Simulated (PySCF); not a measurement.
Ranking problems on computed properties.

Species are written as SMILES; each is one conformer at its optimised geometry, gas phase, non-relativistic unless stated; the electronic structure was computed with PySCF and density fitting.

Dipoles, sizes and rotational constants follow the conformer. The torsions of the flexible species, by atom-mapped SMILES:
- `[CH2:1]=[CH:2][Si@H:3]([CH2:4][SiH3:5])[Si:6]([F:7])([F:8])[F:9]`: C1–C2–Si3–C4 114°, C2–Si3–C4–Si5 173°, C2–Si3–Si6–F7 -34°
- `[CH3:1][O:2][SiH2:3][C:4]([SiH3:5])([SiH3:6])[CH:7]=[O:8]`: C1–O2–Si3–C4 -179°, O2–Si3–C4–Si5 64°, Si3–C4–C7–O8 0°
- `[CH2:1]=[CH:2][c:3]1[cH:4][n:5][n:6]([SiH:7]([CH3:8])[CH3:9])[n:10]1`: C1–C2–C3–C4 -178°, N5–N6–Si7–C8 -107°
- `[F:1][CH:2]([F:3])[C:4]1=[CH:5][CH:6]=[CH:7][Si@H:8]1[CH:9]1[CH2:10][CH2:11]1`: F1–C2–C4–C5 109°, C7–Si8–C9–C10 -49°

The conformers of `F[C@@H]1C=NCC1`, `O=C(C1CCCC1)C(F)(F)F`, `O=C(O)C1COCOC1` and `C[C@@]1(C(=O)F)CC[C@@H](F)[C@H]1F` aren't listed.

Task: Rank by smallest rotational constant, highest first (GFN2-xTB).
A. `C#Cc1pccc(C)p1`
B. `[ClH2+]`
C. `CO[SiH2]C([SiH3])([SiH3])C=O`
D. `C=C[Si@H](C[SiH3])[Si](F)(F)F`
E. `C=Cc1cnn([SiH](C)C)n1`

Result: B (153.243 GHz), C (0.815 GHz), A (0.673 GHz), E (0.562 GHz), D (0.509 GHz).

Task: Rank by HOMO energy, lowest first (PBE0/pcSseg-1 at GFN2-xTB geometries).
A. `O=C(O)C1COCOC1`
B. `CO[SiH2]C([SiH3])([SiH3])C=O`
C. `C=Cc1cnn([SiH](C)C)n1`
D. `F[C@@H]1C=NCC1`
E. `C=C[Si@H](C[SiH3])[Si](F)(F)F`
F. `O=C(C1CCCC1)C(F)(F)F`

Result: E (-8.36 eV), F (-8.16 eV), A (-7.94 eV), B (-7.72 eV), D (-7.61 eV), C (-6.78 eV).

Task: Give the two extremes of that set in hartree.

Result: `C=C[Si@H](C[SiH3])[Si](F)(F)F`: -0.307 Eh; `C=Cc1cnn([SiH](C)C)n1`: -0.249 Eh.

Task: Rank by dipole moment, highest first (PBE0/pcSseg-1 at GFN2-xTB geometries).
A. `FC(F)C1=CC=C[Si@H]1C1CC1`
B. `C=Cc1cnn([SiH](C)C)n1`
C. `CO[SiH2]C([SiH3])([SiH3])C=O`
D. `C=C[Si@H](C[SiH3])[Si](F)(F)F`

Result: D (3.99 D), A (2.53 D), C (2.15 D), B (0.89 D).

Task: By how much do the two ends of that ranking differ?

Result: By 3.10 D, between `C=C[Si@H](C[SiH3])[Si](F)(F)F` and `C=Cc1cnn([SiH](C)C)n1`.

Task: Rank by HOMO–LUMO gap, lowest first (PBE0/pcSseg-1 at GFN2-xTB geometries).
A. `C#Cc1pccc(C)p1`
B. `C[C@@]1(C(=O)F)CC[C@@H](F)[C@H]1F`
C. `F[C@@H]1C=NCC1`
D. `O=C(O)C1COCOC1`
E. `C=Cc1cnn([SiH](C)C)n1`
F. `[ClH2+]`

Result: A (4.72 eV), E (5.92 eV), C (7.20 eV), D (7.79 eV), B (8.34 eV), F (11.47 eV).

Task: By how much do the two ends of that ranking differ?

Result: By 6.75 eV, between `[ClH2+]` and `C#Cc1pccc(C)p1`.

Cost: 10 timed runs behind this (PBE0/pcSseg-1 NMR shielding; inputs of 3 to 21 atoms) took 1.9 s to 2.5 min of wall time each (median 61 s), on one thread of various Arm Neoverse and Intel Xeon processors (where recorded). Some hosts were shared, so the times are rough.
